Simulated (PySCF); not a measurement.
These are B3LYP-D3(BJ)/def2-TZVP in PySCF values and carry that method's errors. Gas-phase values, no solvent. B3LYP has the VWN-RPA correlation part, as in Gaussian. 

Reference species (SMILES): `[N+](B)[SiH3]` (charge +1, multiplicity 3).

```yaml
highest_occupied_spin_orbital: -14.42 eV
```

Changed species: `C=C[N+][SiH3]` (X = vinyl, multiplicity 3; the reference has X = boryl, multiplicity 3).

Give the shifts of the highest occupied spin orbital.

the highest occupied spin orbital rises by 1.47 eV, to -12.95 eV.
